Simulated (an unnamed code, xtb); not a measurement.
CH4F2GaN: which of two structures lies lower

Structure X is a singlet given by its coordinates and structure Y is `N[CH2][Ga]([F])[F]`, a singlet. Both are isolated molecules in the gas phase, relaxed with PBE0-D4/def2-SVP; the shapes shown needn't be the lowest conformers.

X (Å):

```yaml
atoms:
  - { symbol: C, position_ang: [0.1337, -0.1788, -0.7353] }
  - { symbol: F, position_ang: [-2.1048, 0.2358, -2.4216] }
  - { symbol: F, position_ang: [-0.7437, -1.7935, -4.0326] }
  - { symbol: Ga, position_ang: [-1.7089, -1.4977, -2.5819] }
  - { symbol: N, position_ang: [-0.1435, -1.3165, -1.2242] }
  - { symbol: H, position_ang: [-0.5173, 0.6592, -1.0198] }
  - { symbol: H, position_ang: [0.9864, -0.0196, -0.0605] }
  - { symbol: H, position_ang: [0.4800, -2.0821, -0.9627] }
  - { symbol: H, position_ang: [-2.7358, -2.5631, -2.1047] }
```

Close contacts (Å): C1–N5 1.27, F2–Ga4 1.79, F3–Ga4 1.77, Ga4–N5 2.08, C1–H6 1.10, C1–H7 1.10, Ga4–H9 1.55, N5–H8 1.02.

Y (Å):

```
atom    x (Å)    y (Å)    z (Å)
   C  -0.5850   0.5179  -1.1367
   F   1.4139  -0.4478   1.2201
   F  -0.1027  -2.6098   0.0277
  Ga   0.2142  -0.8867   0.0151
   N  -0.1298   1.8697  -0.9277
   H  -0.3120   2.1922   0.0190
   H   0.8706   1.9642  -1.0814
   H  -1.6769   0.4563  -1.0014
   H  -0.4087   0.2115  -2.1805
```

**Question.** Which of the two would you expect CCSD(T)/def2-SVP + ΔMP2/def2-TZVPP electronic energies to favour?

**Answer.** Structure X; the calculation gives E(Y) − E(X) = +0.362 eV.

How the difference moves with the method:

| level | geometry | E(Y) − E(X) (eV) | departure from the last row (eV) | job, with rough time for the two |
| --- | --- | --- | --- | --- |
| PBE0-D4/def2-SVP | PBE0-D4/def2-SVP | +0.186 | −0.176 | optimisation, 45 s |
| HF/def2-SVP | PBE0-D4/def2-SVP | +0.634 | +0.272 | part of the CCSD(T) run |
| MP2/def2-SVP | PBE0-D4/def2-SVP | +0.433 | +0.071 | part of the CCSD(T) run |
| CCSD(T)/def2-SVP | PBE0-D4/def2-SVP | +0.556 | +0.194 | single point |
| CCSD(T)/def2-SVP + ΔMP2/def2-TZVPP | PBE0-D4/def2-SVP | +0.362 |  | single point, 32 s |

The levels shown agree on the order. The largest departure from CCSD(T)/def2-SVP + ΔMP2/def2-TZVPP is that of HF/def2-SVP, 0.272 eV. Levels run at GFN2-xTB geometries aren't shown. The last row adds to CCSD(T) the change of the MP2 difference between the two basis sets, here −0.194 eV, a large step that makes the value less sure.

With harmonic frequencies from PBE0-D4/def2-SVP (ideal gas, rigid rotor, one conformer each, 298.15 K, 1 atm): on the last row, ΔE + ΔZPE = +0.463 eV. A mode under 50 cm⁻¹ makes harmonic enthalpies and free energies unreliable, so none is given.

The correlated steps freeze 13 core orbitals; the filled d shell of Ga is correlated, in a basis made for valence electrons. Programs: unnamed code; the last row on 2 threads of Arm Neoverse V2 on a shared host.
